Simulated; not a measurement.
Reactions of `N[SiH2]S[SiH](N)O`.

Computed with an electronic-structure code on PBE0-D4/def2-TZVP structures; ΔE is electronic, products minus reactants. CBS: MP2 limit from def2 TZ/QZ plus the TZ coupled-cluster correction, frozen cores. This one scheme is used for every species. Functionals use def2-TZVPP. B3LYP here is the variant with VWN-RPA as its local correlation; programs differ in this. For Se outer-core shells are correlated without core-valence functions, which leaves a few kJ/mol of doubt a bond. Scalar relativity is left out up to krypton. Each species was taken in one conformer, which may not be the lowest.

| reaction | CCSD(T)/CBS(def2) (kJ/mol) |
| --- | --- |
| `N[SiH2]S[SiH](N)O` + `CF` → `N[SiH2]CF` + `N[SiH](O)S` | 108 |
| `N[SiH2]S[SiH](N)O` + `BO` → `BO[SiH2]N` + `N[SiH](O)S` | -16 |
| `N[SiH2]S[SiH](N)O` + `CCl` → `N[SiH](O)CCl` + `N[SiH2]S` | 88 |
| `N[SiH2]S[SiH](N)O` + `N[SiH](Cl)Cl` → `N[SiH2][Si](N)(Cl)Cl` + `N[SiH](O)S` | 93 |
| `N[SiH2]S[SiH](N)O` + CH₃OH → `CO[SiH](N)O` + `N[SiH2]S` | ? |
| `N[SiH2]S[SiH](N)O` + `C[SiH2]O` → `C[SiH2]O[SiH2]N` + `N[SiH](O)S` | ? |
| `N[SiH2]S[SiH](N)O` + H₂Se → `N[SiH2][SeH]` + `N[SiH](O)S` | 17 |

Task: Fill in the missing values. (Best estimate.)

Result: The calculation gave: `N[SiH2]S[SiH](N)O` + CH₃OH → `CO[SiH](N)O` + `N[SiH2]S`: -25.1 kJ/mol; `N[SiH2]S[SiH](N)O` + `C[SiH2]O` → `C[SiH2]O[SiH2]N` + `N[SiH](O)S`: -40.8 kJ/mol.

Largest T1 diagnostic: 0.014, for `BO`.

Wall times of runs on species here (3 to 14 atoms): PBE0-D4/def2-TZVPP single point (17 runs), 0.55 to 15 s each on 2 to 4 threads, plus one NVIDIA H100 GPU for 2 of the runs; PBE0-D4/def2-TZVP vibrational analysis (13 runs), 4.5 s to 2.9 min each on 2 to 4 threads. They ran on various AMD EPYC and Arm Neoverse processors (where recorded). Some hosts and some GPUs were shared, so the times are rough. The program was a development build.
